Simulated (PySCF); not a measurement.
A series of related molecules.

All values: CAM-B3LYP/def2-SVPD (PySCF) at PBE0-D3(BJ)/def2-SVP geometries, gas phase, one conformer each. Core orbitals are frozen in the response; Δα² is half the sum of the squared differences of the principal polarisabilities. Atoms past krypton carry effective core potentials.

(1) Rank by mean static polarisability, lowest first.
A. `c1cc[c]([Cu]<-[c-]2[nH]cc[nH+]2)cc1` (Cu(IH)Ph)
B. `[H][Cu]<-[c-]1[nH]cc[nH+]1` (Cu(IH)H)
C. `F[C](F)(F)[Cu]<-[c-]1[nH]cc[nH+]1` (Cu(IH)(CF3))
D. `[CH3][Cu]<-[c-]1[nH]cc[nH+]1` (Cu(IH)Me)
E. `[F][Cu]<-[c-]1[nH]cc[nH+]1` (Cu(IH)F)
F. `[I][Cu]<-[c-]1[nH]cc[nH+]1` (Cu(IH)I)

(2) Rank by dipole moment, highest first.
A. Cu(IH)F (`[F][Cu]<-[c-]1[nH]cc[nH+]1`)
B. Cu(IH)(vinyl) (`C=[CH][Cu]<-[c-]1[nH]cc[nH+]1`)
C. Cu(IH)I (`[I][Cu]<-[c-]1[nH]cc[nH+]1`)
D. Cu(IH)H (`[H][Cu]<-[c-]1[nH]cc[nH+]1`)
E. Cu(IH)(CF3) (`F[C](F)(F)[Cu]<-[c-]1[nH]cc[nH+]1`)
F. Cu(IH)Ph (`c1cc[c]([Cu]<-[c-]2[nH]cc[nH+]2)cc1`)

(3) Rank by HOMO–LUMO gap, lowest first.
A. Cu(IH)F (`[F][Cu]<-[c-]1[nH]cc[nH+]1`)
B. Cu(IH)(vinyl) (`C=[CH][Cu]<-[c-]1[nH]cc[nH+]1`)
C. Cu(IH)(SiH3) (`[SiH3][Cu]<-[c-]1[nH]cc[nH+]1`)
D. Cu(IH)(CF3) (`F[C](F)(F)[Cu]<-[c-]1[nH]cc[nH+]1`)

## Answers

(1) E (10.34 Å³), B (11.87 Å³), C (12.72 Å³), D (13.32 Å³), F (16.58 Å³), A (21.44 Å³).

(2) E (12.26 D), C (11.55 D), A (10.46 D), F (10.28 D), B (9.37 D), D (8.89 D).

(3) C (7.03 eV), B (7.22 eV), D (7.65 eV), A (8.13 eV).

All values together:

| SMILES | formula | μ (D) | HOMO (eV) | LUMO (eV) | α (Å³) | Δα (Å³) | electrons | α per electron (Å³) | ΔSCF removal energy (eV) |
| --- | --- | --- | --- | --- | --- | --- | --- | --- | --- |
| [CH3][Cu]<-[c-]1[nH]cc[nH+]1 | C4H7CuN2 | 8.77 | -6.47 | 0.61 | 13.32 | 7.20 | 74 | 0.180 | 7.18 |
| C[O][Cu]<-[c-]1[nH]cc[nH+]1 | C4H7CuN2O | 9.89 | -6.50 | 0.44 | 13.45 | 7.59 | 82 | 0.164 | 7.14 |
| [F][Cu]<-[c-]1[nH]cc[nH+]1 | C3H4CuFN2 | 10.46 | -7.70 | 0.43 | 10.34 | 5.47 | 74 | 0.140 | 8.50 |
| C=[CH][Cu]<-[c-]1[nH]cc[nH+]1 | C5H7CuN2 | 9.37 | -6.68 | 0.54 | 14.98 | 8.52 | 80 | 0.187 | 7.30 |
| F[C](F)(F)[Cu]<-[c-]1[nH]cc[nH+]1 | C4H4CuF3N2 | 12.26 | -7.54 | 0.11 | 12.72 | 6.17 | 98 | 0.130 | 8.33 |
| [I][Cu]<-[c-]1[nH]cc[nH+]1 | C3H4CuIN2 | 11.55 | -7.00 | 0.24 | 16.58 | 10.15 | 118 | 0.141 | 7.88 |
| [H][Cu]<-[c-]1[nH]cc[nH+]1 | C3H5CuN2 | 8.89 | -6.70 | 0.60 | 11.87 | 5.61 | 66 | 0.180 | 7.56 |
| c1cc[c]([Cu]<-[c-]2[nH]cc[nH+]2)cc1 | C9H9CuN2 | 10.28 | -6.85 | 0.44 | 21.44 | 13.54 | 106 | 0.202 | – |
| [SiH3][Cu]<-[c-]1[nH]cc[nH+]1 | C3H7CuN2Si | 11.08 | -6.76 | 0.27 | 16.40 | 9.21 | 82 | 0.200 | 7.50 |

Conformers: `[CH3][Cu]<-[c-]1[nH]cc[nH+]1` (singlet state); `C[O][Cu]<-[c-]1[nH]cc[nH+]1` (singlet state); `[F][Cu]<-[c-]1[nH]cc[nH+]1` (singlet state); `C=[CH][Cu]<-[c-]1[nH]cc[nH+]1` (singlet state); `F[C](F)(F)[Cu]<-[c-]1[nH]cc[nH+]1` (singlet state); `[I][Cu]<-[c-]1[nH]cc[nH+]1` (singlet state); `[H][Cu]<-[c-]1[nH]cc[nH+]1` (singlet state); `c1cc[c]([Cu]<-[c-]2[nH]cc[nH+]2)cc1` (singlet state); `[SiH3][Cu]<-[c-]1[nH]cc[nH+]1` (singlet state).

A dash marks a removal energy that wasn't run or isn't settled.

Question: By how much does the ΔSCF value exceed −ε(HOMO) over the species that have both?

Answer: By 0.62 to 0.88 eV, 0.76 eV on average, over 8 species.

Timing: 9 timed runs behind this (TDDFT CAM-B3LYP/def2-SVPD; inputs of 11 to 21 atoms) took 63 s to 9.1 min of wall time each (median 5 min), on one thread of Arm Neoverse V1 or Intel Xeon at 2.5 GHz. The hosts were shared, so the times are rough.
